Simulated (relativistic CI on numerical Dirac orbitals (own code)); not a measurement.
**Inner-shell lines of Ru¹⁹⁺**

Calculated at this level of theory: Dirac-Coulomb-Breit CI, separate exchange-only KLI orbitals for each configuration, model QED (radiative potential, 1s self-energy scaled to tabulated hydrogen-like ionisation energies), valence Slater integrals scaled by 0.85 (own radial code, finite nucleus).

Configurations in the expansion (outside the closed core 2s2 2p6 3s2 3p6): 1s²3d⁷, 1s3d⁷4p. Levels of other configurations are missing.

The table holds the strongest lines. The upper levels have an inner-shell vacancy. Auger decay, open to those above the ionisation limit, is not computed, and radiative decays to configurations outside the model are missing too. Absolute energies can be off by a few tenths of a per cent, so close lines can change order. LS names give the leading component, which can be well under half, for lower levels too. Brackets number the levels in order of energy.

| λ (Å) | Upper | Lower | A (s⁻¹) | gA (s⁻¹) |
| --- | --- | --- | --- | --- |
| 0.556756 | 1s3d⁷4p ²I°13/2 [61] | 1s²3d⁷ ²H11/2 [9] | 5.38e+13 | 7.53e+14 |
| 0.556569 | 1s3d⁷4p ⁴F°9/2 [44] | 1s²3d⁷ ⁴F9/2 [1] | 6.33e+13 | 6.33e+14 |
| 0.556567 | 1s3d⁷4p ⁴G°11/2 [45] | 1s²3d⁷ ⁴F9/2 [1] | 1.25e+14 | 1.50e+15 |
| 0.556564 | 1s3d⁷4p ²I°13/2 [137] | 1s²3d⁷ ²H11/2 [9] | 6.10e+13 | 8.54e+14 |
| 0.556552 | 1s3d⁷4p ⁴G°9/2 [69] | 1s²3d⁷ ⁴F7/2 [2] | 7.22e+13 | 7.22e+14 |
| 0.556549 | 1s3d⁷4p ²H°11/2 [116] | 1s²3d⁷ ²G9/2 [6] | 1.09e+14 | 1.31e+15 |
| 0.556546 | 1s3d⁷4p ⁴H°13/2 [142] | 1s²3d⁷ ²H11/2 [9] | 6.12e+13 | 8.56e+14 |
| 0.556542 | 1s3d⁷4p ²H°9/2 [146] | 1s²3d⁷ ²G7/2 [10] | 6.35e+13 | 6.35e+14 |
| 0.556541 | 1s3d⁷4p ²I°11/2 [179] | 1s²3d⁷ ²H9/2 [13] | 7.94e+13 | 9.52e+14 |
| 0.556539 | 1s3d⁷4p ⁴G°7/2 [86] | 1s²3d⁷ ⁴F5/2 [3] | 1.09e+14 | 8.70e+14 |
| 0.556532 | 1s3d⁷4p ²F°7/2 [226] | 1s²3d⁷ ²D5/2 [19] | 9.43e+13 | 7.55e+14 |
| 0.556531 | 1s3d⁷4p ²G°9/2 [125] | 1s²3d⁷ ²G9/2 [6] | 9.06e+13 | 9.06e+14 |
| 0.55653 | 1s3d⁷4p ²F°7/2 [167] | 1s²3d⁷ ²D5/2 [12] | 1.04e+14 | 8.31e+14 |
| 0.556522 | 1s3d⁷4p ²G°9/2 [207] | 1s²3d⁷ ²F7/2 [17] | 1.17e+14 | 1.17e+15 |
| 0.55652 | 1s3d⁷4p ²G°7/2 [196] | 1s²3d⁷ ²F5/2 [15] | 1.09e+14 | 8.72e+14 |
| 0.55651 | 1s3d⁷4p ²H°11/2 [157] | 1s²3d⁷ ²H11/2 [9] | 1.36e+14 | 1.64e+15 |
| 0.556508 | 1s3d⁷4p ²F°7/2 [210] | 1s²3d⁷ ²F7/2 [17] | 7.65e+13 | 6.12e+14 |
| 0.556508 | 1s3d⁷4p ²F°5/2 [224] | 1s²3d⁷ ²D3/2 [18] | 1.19e+14 | 7.14e+14 |
| 0.55649 | 1s3d⁷4p ²H°9/2 [191] | 1s²3d⁷ ²H9/2 [13] | 1.05e+14 | 1.05e+15 |
| 0.556465 | 1s3d⁷4p ²D°5/2 [232] | 1s²3d⁷ ²D5/2 [19] | 1.26e+14 | 7.57e+14 |

Time and hardware: the run behind this took 0.16 s of wall time on one thread (processor not recorded).
